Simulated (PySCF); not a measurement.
Isomers of C6H14O, mass 102.104 u with the commonest isotopes. The calculation used PBE0/def2-SVPD in PySCF (dipole) on a GFN2-xTB geometry, gas phase. One conformer each, none proved a minimum here; rigid rotors.

Task: Order these by rotational constant A, smallest first.
A. `[CH3:1][CH2:2][C@@H:3]([CH3:4])[C@H:5]([CH3:6])[OH:7]` with C1–C2–C3–C4 78°, C2–C3–C5–C6 73°, C3–C5–O7–H 66°
B. `[CH3:1][CH2:2][CH2:3][C@H:4]([CH3:5])[O:6][CH3:7]` with C1–C2–C3–C4 -179°, C2–C3–C4–C5 -173°, C3–C4–O6–C7 -161°
C. `[CH3:1][CH2:2][O:3][C:4]([CH3:5])([CH3:6])[CH3:7]` with C1–C2–O3–C4 180° (tert-butyl ethyl ether)

Result: A (3427 MHz), C (4113 MHz), B (4331 MHz).

Task: Order these by rotational constant C, largest first.
A. `[CH3:1][CH2:2][O:3][C:4]([CH3:5])([CH3:6])[CH3:7]` with C1–C2–O3–C4 180°
B. `[CH3:1][CH2:2][CH2:3][C@H:4]([CH3:5])[O:6][CH3:7]` with C1–C2–C3–C4 -179°, C2–C3–C4–C5 -173°, C3–C4–O6–C7 -161°
C. `[CH3:1][CH2:2][C@@H:3]([CH3:4])[C@H:5]([CH3:6])[OH:7]` with C1–C2–C3–C4 78°, C2–C3–C5–C6 73°, C3–C5–O7–H 66°

Result: A (1532 MHz), C (1479 MHz), B (1120 MHz).

Task: Order these by out-of-plane moment Σ m c² = (Ia + Ib − Ic)/2, smallest first.
A. `[CH3:1][CH2:2][C@@H:3]([CH3:4])[C@H:5]([CH3:6])[OH:7]` with C1–C2–C3–C4 78°, C2–C3–C5–C6 73°, C3–C5–O7–H 66°
B. `[CH3:1][CH2:2][CH2:3][C@H:4]([CH3:5])[O:6][CH3:7]` with C1–C2–C3–C4 -179°, C2–C3–C4–C5 -173°, C3–C4–O6–C7 -161°
C. `[CH3:1][CH2:2][O:3][C:4]([CH3:5])([CH3:6])[CH3:7]` with C1–C2–O3–C4 180° (tert-butyl ethyl ether)

Result: B (15.77 u·Å²), A (47.96 u·Å²), C (58.40 u·Å²).

```json
{"SMILES": "CCOC(C)(C)C", "point group": "Cs", "Ia (u·Å²)": "122.88", "Ib (u·Å²)": "323.82", "Ic (u·Å²)": "329.90", "κ": "-0.98", "μa (D)": "0.33", "μb (D)": "1.13", "μc (D)": "0.01"}
{"SMILES": "CC[C@@H](C)[C@H](C)O", "point group": "C1", "Ia (u·Å²)": "147.48", "Ib (u·Å²)": "290.17", "Ic (u·Å²)": "341.72", "κ": "-0.73", "μa (D)": "1.01", "μb (D)": "1.27", "μc (D)": "0.50"}
{"SMILES": "CCC[C@H](C)OC", "point group": "C1", "Ia (u·Å²)": "116.68", "Ib (u·Å²)": "366.02", "Ic (u·Å²)": "451.16", "κ": "-0.84", "μa (D)": "0.59", "μb (D)": "0.39", "μc (D)": "0.95"}
```

Timing: 3 timed runs behind this (TDDFT PBE0/def2-SVPD; inputs of 21 atoms) took 56 s to 1.7 min of wall time each, on one thread of Arm Neoverse N1 or Intel Xeon Platinum 8488C. The hosts were shared with other jobs.
